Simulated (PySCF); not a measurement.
C₄H₄F₂, SMILES [C@@H]1(C(=CC1)F)F. Heavy atoms are numbered as in [F:1][C:2]1=[CH:3][CH2:4][C@H:5]1[F:6]. Hydrogens are named by the atom that carries them.

Coordinates come from a PBE-D3(BJ)/def2-SVP optimisation. The structure was generated by enumeration; whether it is a known compound was not checked.

Method: PySCF with PBE/def2-TZVP.

ESP charges are fitted to the potential on shells at 1.4 to 2.0 van der Waals radii. Atomic charges (e), one atom of each kind:

```json
[
 {"atom": "F1", "meta-Löwdin": "-0.22", "ESP fit": "-0.13", "IAO": "-0.22", "Löwdin": "0.22"},
 {"atom": "C2", "meta-Löwdin": "0.24", "ESP fit": "0.17", "IAO": "0.25", "Löwdin": "-0.29"},
 {"atom": "C3 (CH)", "meta-Löwdin": "-0.17", "ESP fit": "-0.22", "IAO": "-0.20", "Löwdin": "-0.11"},
 {"atom": "C4 (CH2)", "meta-Löwdin": "-0.21", "ESP fit": "-0.23", "IAO": "-0.27", "Löwdin": "-0.20"},
 {"atom": "C5 (CH)", "meta-Löwdin": "0.17", "ESP fit": "0.14", "IAO": "0.15", "Löwdin": "-0.29"},
 {"atom": "F6", "meta-Löwdin": "-0.29", "ESP fit": "-0.20", "IAO": "-0.30", "Löwdin": "0.13"},
 {"atom": "H on C3", "meta-Löwdin": "0.13", "ESP fit": "0.16", "IAO": "0.16", "Löwdin": "0.13"},
 {"atom": "H on C4", "meta-Löwdin": "0.12", "ESP fit": "0.13", "IAO": "0.15", "Löwdin": "0.14"},
 {"atom": "H on C5", "meta-Löwdin": "0.11", "ESP fit": "0.08", "IAO": "0.14", "Löwdin": "0.14"}
]
```

Computed Mayer and Wiberg (Löwdin basis) orders of the bonds:
| bond | Mayer | Wiberg |
|---|---|---|
| F1–C2 | 1.13 | 1.81 |
| C2–C3 | 1.73 | 1.88 |
| C3–C4 | 1.03 | 1.18 |
| C2–C5 | 1.05 | 1.14 |
| C4–C5 | 1.03 | 1.10 |
| C5–F6 | 1.07 | 1.68 |
